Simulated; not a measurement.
`CC[O][In]([F])[F]` + silanol → `[F][In]([F])[O][SiH3]` + ethanol  (ligand exchange at the In–O bond)

Gas-phase electronic energies from the program, PBE0-D4/def2-TZVP geometries. CCSD(T)/CBS is the MP2 limit (def2-TZVPP, def2-QZVPP) plus CCSD(T) − MP2 in def2-TZVPP, frozen cores. Functionals use def2-TZVPP. B3LYP here is the variant with VWN-RPA as its local correlation; programs differ in this. HSE06 is defined as in plane-wave codes. def2 core potentials past Kr. For In outer-core shells are correlated without core-valence functions, which leaves a few kJ/mol of doubt a bond. One conformer a species, not always the lowest.

```json
{"level": "LDA (SPW92)", "ΔE (kJ/mol)": "2.0", "difference from CCSD(T)/CBS": "12.0"}
{"level": "PBE-D4", "ΔE (kJ/mol)": "-2.5", "difference from CCSD(T)/CBS": "7.5"}
{"level": "revPBE-D4", "ΔE (kJ/mol)": "-2.2", "difference from CCSD(T)/CBS": "7.8"}
{"level": "BLYP-D4", "ΔE (kJ/mol)": "-2.2", "difference from CCSD(T)/CBS": "7.8"}
{"level": "r2SCAN-D4", "ΔE (kJ/mol)": "-5.9", "difference from CCSD(T)/CBS": "4.1"}
{"level": "B97M-V", "ΔE (kJ/mol)": "-7.3", "difference from CCSD(T)/CBS": "2.7"}
{"level": "PBE0-D4", "ΔE (kJ/mol)": "-9.4", "difference from CCSD(T)/CBS": "0.6"}
{"level": "B3LYP-D4", "ΔE (kJ/mol)": "-7.9", "difference from CCSD(T)/CBS": "2.1"}
{"level": "r2SCANh-D4", "ΔE (kJ/mol)": "-8.1", "difference from CCSD(T)/CBS": "1.9"}
{"level": "r2SCAN0-D4", "ΔE (kJ/mol)": "-11.1", "difference from CCSD(T)/CBS": "-1.1"}
{"level": "HSE06-D4", "ΔE (kJ/mol)": "-9.5", "difference from CCSD(T)/CBS": "0.5"}
{"level": "BHLYP-D4", "ΔE (kJ/mol)": "-15.3", "difference from CCSD(T)/CBS": "-5.3"}
{"level": "CAM-B3LYP-D4", "ΔE (kJ/mol)": "-10.9", "difference from CCSD(T)/CBS": "-0.9"}
{"level": "ωB97X-V", "ΔE (kJ/mol)": "-11.7", "difference from CCSD(T)/CBS": "-1.7"}
{"level": "ωB97M-V", "ΔE (kJ/mol)": "-10.9", "difference from CCSD(T)/CBS": "-0.9"}
{"level": "B2PLYP", "ΔE (kJ/mol)": "-11.3", "difference from CCSD(T)/CBS": "-1.3"}
{"level": "PBE-QIDH", "ΔE (kJ/mol)": "-13.6", "difference from CCSD(T)/CBS": "-3.6"}
{"level": "PBE", "ΔE (kJ/mol)": "-4.6", "difference from CCSD(T)/CBS": "5.4"}
{"level": "revPBE", "ΔE (kJ/mol)": "-7.7", "difference from CCSD(T)/CBS": "2.3"}
{"level": "BLYP", "ΔE (kJ/mol)": "-6.6", "difference from CCSD(T)/CBS": "3.4"}
{"level": "PBE0", "ΔE (kJ/mol)": "-11.1", "difference from CCSD(T)/CBS": "-1.1"}
{"level": "B3LYP", "ΔE (kJ/mol)": "-11.2", "difference from CCSD(T)/CBS": "-1.2"}
{"level": "r2SCANh", "ΔE (kJ/mol)": "-8.7", "difference from CCSD(T)/CBS": "1.3"}
{"level": "r2SCAN0", "ΔE (kJ/mol)": "-11.7", "difference from CCSD(T)/CBS": "-1.7"}
{"level": "BHLYP", "ΔE (kJ/mol)": "-17.2", "difference from CCSD(T)/CBS": "-7.2"}
{"level": "CAM-B3LYP", "ΔE (kJ/mol)": "-12.7", "difference from CCSD(T)/CBS": "-2.7"}
{"level": "LC-ωPBE", "ΔE (kJ/mol)": "-14.4", "difference from CCSD(T)/CBS": "-4.4"}
{"level": "RPA@PBE/def2-TZVPP", "ΔE (kJ/mol)": "-11.9", "difference from CCSD(T)/CBS": "-1.9"}
{"level": "MP2/def2-SVP", "ΔE (kJ/mol)": "-16.2", "difference from CCSD(T)/CBS": "-6.2"}
{"level": "CCSD/def2-SVP", "ΔE (kJ/mol)": "-18.5", "difference from CCSD(T)/CBS": "-8.5"}
{"level": "CCSD(T)/def2-SVP", "ΔE (kJ/mol)": "-16.2", "difference from CCSD(T)/CBS": "-6.2"}
{"level": "HF/def2-TZVPP", "ΔE (kJ/mol)": "-27.8", "difference from CCSD(T)/CBS": "-17.8"}
{"level": "MP2/def2-TZVPP", "ΔE (kJ/mol)": "-11.2", "difference from CCSD(T)/CBS": "-1.2"}
{"level": "SCS-MP2/def2-TZVPP", "ΔE (kJ/mol)": "-14.2", "difference from CCSD(T)/CBS": "-4.2"}
{"level": "CCSD/def2-TZVPP", "ΔE (kJ/mol)": "-15.0", "difference from CCSD(T)/CBS": "-5.0"}
{"level": "HF/def2-QZVPP", "ΔE (kJ/mol)": "-28.7", "difference from CCSD(T)/CBS": "-18.7"}
{"level": "MP2/def2-QZVPP", "ΔE (kJ/mol)": "-10.3", "difference from CCSD(T)/CBS": "-0.3"}
{"level": "SCS-MP2/def2-QZVPP", "ΔE (kJ/mol)": "-13.5", "difference from CCSD(T)/CBS": "-3.5"}
{"level": "MP2/CBS(def2)", "ΔE (kJ/mol)": "-9.1", "difference from CCSD(T)/CBS": "0.9"}
{"level": "CCSD/CBS(def2)", "ΔE (kJ/mol)": "-12.9", "difference from CCSD(T)/CBS": "-2.9"}
{"level": "CCSD(T)/CBS", "ΔE (kJ/mol)": "-10.0", "difference from CCSD(T)/CBS": "0"}
```

Largest T1 diagnostic among the species: 0.017.

From r2SCAN to r2SCAN0 (25 % exact exchange), in def2-TZVPP and without D4, ΔE moves by −5.3 kJ/mol. The D4 term adds +3.3 kJ/mol with B3LYP and +1.7 kJ/mol with PBE0; it sums over pairs of atoms, weighted by their polarisabilities, and B3LYP, whose exchange is more repulsive, gets the larger term. At CCSD(T), def2-SVP lies −6.2 kJ/mol from the extrapolated value and def2-TZVPP −2.0 kJ/mol.

CCSD(T)/CBS has its own doubt, a few kJ/mol and more with outer-core shells, so smaller differences from it don't rank the levels.

Wall-clock times of runs on species here (6 to 11 atoms): BLYP-D4/def2-TZVPP single point (4 runs), 0.9 to 2.6 s each; BHLYP-D4/def2-TZVPP single point (4 runs), 1 to 4.3 s each; B3LYP-D4/def2-TZVPP single point (4 runs), 1.2 to 6.5 s each; CCSD(T)/def2-SVP single point (4 runs), 0.4 to 19 s each; wB97M-V/def2-TZVPP single point (4 runs), 3.9 to 14 s each; CCSD(T)/def2-TZVPP single point (4 runs), 5.5 s to 9.4 min each. They ran on 2 to 4 threads of Arm Neoverse V2 (where recorded). Some hosts were shared, and the program was a development build.
